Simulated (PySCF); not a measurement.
A GIAO shielding run with PySCF 2.14.0 with density-fitted response routines (density fitting, non-relativistic, gas phase) on `O1[C@H](OC)CO[Si@]1(C)N`, C4H11NO3Si:

```
$ OMP_NUM_THREADS=1 python probes_run.py task.json out

{"job": {"kind": "nmr", "xc": "PBE0", "basis": "pcSseg-1"}, "charge": 0, "multiplicity": 1}
C      2.677046    -0.087831    -0.859863
O      1.704112    -0.989541    -0.370605
C      1.075870    -0.553937     0.796733
C      0.032958    -1.625570     1.170438
O     -1.201305    -1.208492     0.679810
Si    -1.148452     0.348096     0.126051
C     -2.381367     1.488458     0.975976
N     -1.280231     0.526967    -1.580743
O      0.406172     0.640255     0.605876
H      3.474850     0.053193    -0.121641
H      3.084045    -0.539977    -1.761420
H      2.226594     0.880392    -1.092932
H      1.824277    -0.398339     1.593104
H      0.313951    -2.571383     0.702984
H     -0.026863    -1.744690     2.256223
H     -2.281159     2.495418     0.592463
H     -2.247166     1.518994     2.051226
H     -3.390556     1.153447     0.770922
H     -0.681551    -0.022442    -2.178687
H     -2.186371     0.647659    -1.997736
```

Hardware: 1 thread of an Arm Neoverse V1, shared host. The job also computes population analyses, field gradients, ring-centre shieldings.

Problem. How large is the calculation?

Solution. 80 electrons, 215 basis functions and 1134 auxiliary functions.

Problem. How long does it take, and how much memory does it need?

Solution. 60 s of wall time, with 14 SCF cycles and 4 response iterations; peak memory 1 GiB. Times on a shared host scatter by some tens of per cent.
